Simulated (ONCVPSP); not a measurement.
**How hard is this caesium ONCV potential?**

- Element: caesium (Cs)
- Generator: ONCVPSP 4.0.1
- Type: optimised norm-conserving Vanderbilt (ONCV)
- Functional: LDA (Perdew-Zunger)
- Relativity: scalar-relativistic
- Frozen core: [Kr] 4d10 5s2
- Valence charge: 7
- Reference configuration: 5p6 6s0.5 6p0.5
- Partial waves: 6s: rc 3.55 bohr, ncon 3, nbas 8, qcut 1.7 1/bohr, 2 projectors, debl 2.7 Ha; 5p+6p: rc 3.75 bohr, ncon 4, nbas 7, qcut 3.7 1/bohr, 2 projectors; d scattering state at 0.27 Ha: rc 3.65 bohr, ncon 5, nbas 9, qcut 2.6 1/bohr, 1 projector
- Local potential: polynomial inside 2.50 bohr (lpopt 5, dvloc0 0 Ha)
- Core correction: none

In the d channel the program set the typed energies aside and used 0.050 Ha.

Q: For each optimised wave give the share of its norm inside rc, the residual kinetic energy above qcut (Ha) and the cutoffs (Ha) for errors of 10, 1, 0.1 and 0.01 mHa per electron.

A:

```json
{"wave": "6s", "norm inside rc": "0.146", "residual KE": "1.0e-04", "10 mHa": "0.4", "1 mHa": "0.9", "0.1 mHa": "1.9", "0.01 mHa": "14.1"}
{"wave": "s projector 2", "norm inside rc": "0.211", "residual KE": "4.7e-01", "10 mHa": "12.4", "1 mHa": "23.1", "0.1 mHa": "27.2", "0.01 mHa": "38.0"}
{"wave": "5p", "norm inside rc": "0.969", "residual KE": "1.5e-07", "10 mHa": "3.0", "1 mHa": "4.0", "0.1 mHa": "4.9", "0.01 mHa": "5.7"}
{"wave": "6p", "norm inside rc": "0.042", "residual KE": "1.6e-08", "10 mHa": "1.5", "1 mHa": "2.8", "0.1 mHa": "3.8", "0.01 mHa": "4.8"}
{"wave": "d projector 1", "norm inside rc": "0.175", "residual KE": "5.6e-04", "10 mHa": "2.0", "1 mHa": "3.1", "0.1 mHa": "7.6", "0.01 mHa": "19.9"}
```

The occupied waves need 4.0 Ha and 4.9 Ha for 1 and 0.1 mHa. The cutoffs count occupied waves only; projector 2 of the s channel, the hardest unoccupied one, needs 23 Ha at the loose tolerance. Note: no bound ghost flagged; GHOST(+) flagged for s at 16.0 eV, s at 89.3 eV. 2 of 4 tests not solved or not reliable.

Run time: the ONCVPSP run behind this took 4.2 s of wall time on one thread (processor not recorded).
